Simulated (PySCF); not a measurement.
Compound: C₃H₁₂O₂Si₃.
Cartesian coordinates in Å at the PBE0-D3(BJ)/def2-SVP level; atoms count from 1:
```xyz
20
C3H12O2Si3 angstrom
Si    -1.887    2.411   -0.021
O     -0.551    1.779   -0.762
Si     0.322    0.468   -1.269
O     -0.594   -0.906   -1.134
Si    -1.760   -1.747   -0.314
C      1.825    0.248   -0.215
C      1.720   -0.485    1.102
C      2.417   -1.132   -0.045
H     -1.938    3.875   -0.301
H     -1.819    2.194    1.455
H     -3.129    1.765   -0.545
H      0.638    0.667   -2.706
H     -2.813   -2.202   -1.266
H     -1.142   -2.934    0.347
H     -2.384   -0.879    0.733
H      2.546    1.073   -0.236
H      0.747   -0.883    1.407
H      2.321   -0.112    1.935
H      3.507   -1.219   -0.011
H      1.915   -1.969   -0.541
```

Level: PBE0/pcSseg-1 in PySCF, non-relativistic, on one gas-phase PBE0-D3(BJ)/def2-SVP geometry that isn't relaxed in the solvent. The solvent is an IEF-PCM continuum (van der Waals radii × 1.2). Specific hydrogen bonds and non-electrostatic terms are outside this model.

| run | E − E(gas) (kcal/mol) | HOMO (eV) | HOMO–LUMO gap (eV) | dipole (D) |
| --- | --- | --- | --- | --- |
| gas | 0.00 | -8.02 | 8.08 | 1.00 |
| P | -1.33 | -7.96 | 8.10 | 1.21 |
| Q | -0.71 | -7.98 | 8.09 | 1.11 |

Problem. The runs were made in chloroform and cyclohexane. Which run belongs to which solvent?

Solution. P = chloroform, Q = cyclohexane. The dielectric constants are 2.017 (cyclohexane), 4.711 (chloroform), and the energy falls further as ε rises. In this model the ground state sees the solvent through ε alone.

Problem. How constant is the ratio of the lowering to (ε − 1)/(2ε + 1)?

Solution. 
```json
{"solvent": "cyclohexane", "(ε − 1)/(2ε + 1)": "0.202", "E − E(gas) (kcal/mol)": "-0.71", "ratio (kcal/mol)": "-3.5", "polarisation term (kcal/mol)": "-0.73"}
{"solvent": "chloroform", "(ε − 1)/(2ε + 1)": "0.356", "E − E(gas) (kcal/mol)": "-1.33", "ratio (kcal/mol)": "-3.7", "polarisation term (kcal/mol)": "-1.40"}
```

The ratio changes by +6.1 % in size from cyclohexane to chloroform. The polarisation term is half the interaction of the solute with the induced surface charges.

Time and hardware: 3 timed runs behind this (PBE0/pcSseg-1 NMR shielding; inputs of 20 atoms) took 77 s to 1.7 min of wall time each, on one thread of Arm Neoverse N1. The hosts were shared with other jobs.
